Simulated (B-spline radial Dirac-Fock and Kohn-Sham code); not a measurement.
## Magnetic form factor of the 4d shell of Hs⁷¹⁺

System: the Hs⁷¹⁺ ion, [Kr] 4d1 (predicted ground configuration).

Model: Dirac-Fock orbitals of the configuration average with a finite nucleus. Program: a radial B-spline solver. ⟨j_K⟩ is the integral of the 4d radial density with the spherical Bessel function j_K(4πsr), s = sin θ/λ.

```
s (Å⁻¹)    ⟨j0⟩    ⟨j2⟩    ⟨j4⟩
      0  1.0000  0.0000  0.0000
   0.05  0.9988  0.0005  0.0000
    0.1  0.9950  0.0020  0.0000
   0.15  0.9889  0.0044  0.0000
    0.2  0.9803  0.0079  0.0000
   0.25  0.9693  0.0122  0.0001
    0.3  0.9561  0.0174  0.0001
   0.35  0.9406  0.0235  0.0002
    0.4  0.9231  0.0303  0.0003
   0.45  0.9035  0.0379  0.0005
    0.5  0.8821  0.0461  0.0008
    0.6  0.8342  0.0641  0.0016
    0.7  0.7804  0.0838  0.0029
    0.8  0.7221  0.1045  0.0048
    0.9  0.6606  0.1255  0.0073
      1  0.5972  0.1460  0.0107
    1.1  0.5331  0.1655  0.0148
    1.2  0.4697  0.1834  0.0198
    1.4  0.3489  0.2124  0.0322
    1.6  0.2422  0.2302  0.0474
```

Radial moments of the shell: ⟨r²⟩ = 0.06755, ⟨r⁴⟩ = 0.006638, ⟨r⁶⟩ = 0.0008453 in powers of bohr.

Values without a named source are computed, but for edge energies of neutral atoms, which are taken from tables.
